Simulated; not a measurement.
input.yaml

```yaml
crystal:
  periodic: [false, false, false]
  atoms:
    - { symbol: C, position_ang: [0.292323, -2.500536, 0.356008] }
    - { symbol: S, position_ang: [0.222453, -0.841347, 1.134555] }
    - { symbol: C, position_ang: [0.161756, 0.188836, -0.328802] }
    - { symbol: "N", position_ang: [0.506071, -0.458121, -1.598005] }
    - { symbol: C, position_ang: [-0.295572, 1.476119, -0.272732] }
    - { symbol: C, position_ang: [-0.843794, 2.125552, 1.005081] }
    - { symbol: F, position_ang: [0.154149, 2.836662, 1.734747] }
    - { symbol: H, position_ang: [-0.355284, -2.54413, -0.539471] }
    - { symbol: H, position_ang: [1.321974, -2.784983, 0.060105] }
    - { symbol: H, position_ang: [-0.065318, -3.234376, 1.101855] }
    - { symbol: H, position_ang: [0.597675, 0.315229, -2.321262] }
    - { symbol: H, position_ang: [1.480118, -0.881094, -1.519966] }
    - { symbol: H, position_ang: [-0.236848, 2.101555, -1.178116] }
    - { symbol: H, position_ang: [-1.281824, 1.318488, 1.66003] }
    - { symbol: H, position_ang: [-1.679681, 2.831648, 0.735273] }
basis:
  gaussian: { orbitals: STO-3G }
hamiltonian:
  xc: pbe
  dispersion: d4
md:
  timestep: 0.25
  n_steps: 257
  ensemble: nvt_langevin
  temperature: 500.0
  initial_velocities: maxwell_boltzmann
  seed: 694888
  friction: 0.05
scf:
  lower_state_search: "off"
```

Run as:

```bash
$ dft run input.yaml --threads 1 --pin off --max-ram 2048MiB --backend cpu --events-out ev --progress --plain --runs-dir out
```

Hardware: 1 thread of Arm Neoverse V1, with other jobs on the host.

Roughly how long does this run take, and how much memory?

12 min, with a peak of 0.091 GiB, for 258 ionic steps.
